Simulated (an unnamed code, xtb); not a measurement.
One start relaxed at several levels (xtb for GFN2-xTB, else the unnamed code in def2-TZVP with def2 ECPs; the unnamed code runs unrestricted): PbF3, start shape: T-shaped.

```xyz
4

Pb     0.0269    -0.3744     0.3436
F      0.6560     0.9592     1.7473
F     -0.6023    -1.7079    -1.0600
F     -0.0806     1.1232    -1.0310
```
Charge 0, spin multiplicity 2.

Saddle points are followed down their imaginary modes. Bonds are judged by distance (1.2 times the sum of covalent radii, 1.32 for bridging hydrogen, 1.5 where pieces are held stiffly; atoms across a flat four-ring of two O, N, S or halogen bridges, and doubly bridged s-block atoms, are not joined).

The multiplicity alone is fixed; the levels may sit in different spatial states.

| level | first stationary point | lowering from it (kcal/mol) | final structure | point group | F–Pb bonds (Å) | lowest mode (cm⁻¹) | rough cost (core-s, shared machine) |
|---|---|---|---|---|---|---|---|
| GFN2-xTB | minimum | 0.0 | same bonds, pyramidal, angles summing to 318° | C3v | 2.149 | 75 | - |
| B3LYP (VWN5)-D3(BJ) | first-order saddle (trigonal planar, D3h), 98i cm⁻¹ | 4.5 | same bonds, pyramidal, angles summing to 324° | C3v | 2.054 | 106 | 200 |

Spin–orbit coupling is left out, which matters for heavy atoms.
GFN2-xTB: The run left the plane of its flat start without a push: numerical noise or an electronic solution of lower symmetry broke it.
GFN2-xTB: This xTB method has no spin polarisation; the multiplicity only sets the occupations.
B3LYP (VWN5)-D3(BJ): At the end point <S²> = 0.76.
